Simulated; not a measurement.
Computed with an electronic-structure code on PBE0-D4/def2-TZVP structures; ΔE is electronic, products minus reactants. CBS: MP2 limit from def2 TZ/QZ plus the TZ coupled-cluster correction, frozen cores. This one scheme is used for every species. DFT in def2-TZVPP. B3LYP here is the variant with VWN-RPA as its local correlation; programs differ in this. Elements past krypton have def2 core potentials. For Sb outer-core shells are correlated without core-valence functions, which leaves a few kJ/mol of doubt a bond. One conformer a species, not always the lowest.

Consider the cleavage of the Sb–B bond: `O[BH][SbH2]` + `C=NCO` → `C=NC[O][SbH2]` + `BO`.

`O[BH][SbH2]`:

```xyz
7

O    -0.427    1.257   -1.055
B    -0.150    0.883    0.206
Sb   -0.264   -1.256    0.943
H    -0.618    0.529   -1.653
H     0.122    1.760    0.977
H    -0.083   -1.902   -0.635
H     1.420   -1.271    1.217
```

`C=NCO`:

Cartesian coordinates in Å:
```
C 0.830 1.163 0.538
N 0.524 -0.056 0.519
C -0.645 -0.453 -0.225
O -0.352 -1.537 -1.055
H 1.701 1.488 1.106
H 0.259 1.936 0.005
H -1.030 0.344 -0.876
H -1.421 -0.709 0.512
H 0.134 -2.177 -0.524
```

`C=NC[O][SbH2]`:

Z-matrix (Å, degrees):
```
C
N 1 1.436
O 1 1.399 2 117.2
H 1 1.097 2 106.5 3 120.2
H 1 1.100 2 106.3 3 -126.1
C 2 1.259 1 119.4 3 -3.0
Sb 3 1.980 1 118.4 2 -90.4
H 6 1.089 2 118.6 1 -179.5
H 6 1.094 2 123.5 1 -0.3
H 7 1.717 3 95.4 1 117.4
H 7 1.711 3 92.4 1 -151.9
```

`BO`:

Cartesian coordinates in Å:
```
B -0.292 -0.178 0.246
O 0.239 0.771 -0.550
H -1.387 0.032 0.679
H 0.321 -1.180 0.497
H 1.118 0.554 -0.871
```

Question: Is it downhill or uphill in electronic energy at CCSD(T)/CBS, and by how much? (An estimate is asked.)

Answer: the program gave: Nearly level: ΔE = +1.0 kJ/mol.

Question: What do these levels give: PBE-D4, PBE0-D4, B3LYP-D4, ωB97X-V, r2SCAN, B3LYP? (An estimate is asked.)

Answer: The calculation gave: PBE-D4 7.1, PBE0-D4 11.7, B3LYP-D4 -5.8, ωB97X-V -0.8, r2SCAN 4.1, B3LYP 1.3 kJ/mol.

Largest T1 diagnostic among the species: 0.015.

From PBE to PBE0 (25 % exact exchange), in def2-TZVPP and without D4, ΔE moves by +4.2 kJ/mol. The D4 term adds −7.2 kJ/mol with B3LYP and −4.0 kJ/mol with PBE0; it sums over pairs of atoms, weighted by their polarisabilities, and B3LYP, whose exchange is more repulsive, gets the larger term.

Wall times of runs on species here (5 to 11 atoms): PBE-D4/def2-TZVPP single point (4 runs), 0.75 to 2.3 s each on 2 to 4 threads; PBE0-D4/def2-TZVPP single point (4 runs), 0.65 to 2.6 s each on 2 to 4 threads; B3LYP-D4/def2-TZVPP single point (4 runs), 0.85 to 4.1 s each on 2 to 4 threads; PBE0-D4/def2-TZVP relaxation (4 runs), 3.9 to 65 s each on 2 to 4 threads; CCSD(T)/def2-TZVPP single point (4 runs), 2.5 s to 4.2 min each on 2 to 4 threads; PBE0-D4/def2-TZVP vibrational analysis (3 runs), 13 to 96 s each on 2 threads. They ran on Arm Neoverse V1 or Arm Neoverse V2 (where recorded). Some hosts were shared, so the times are rough. The program was a development build.
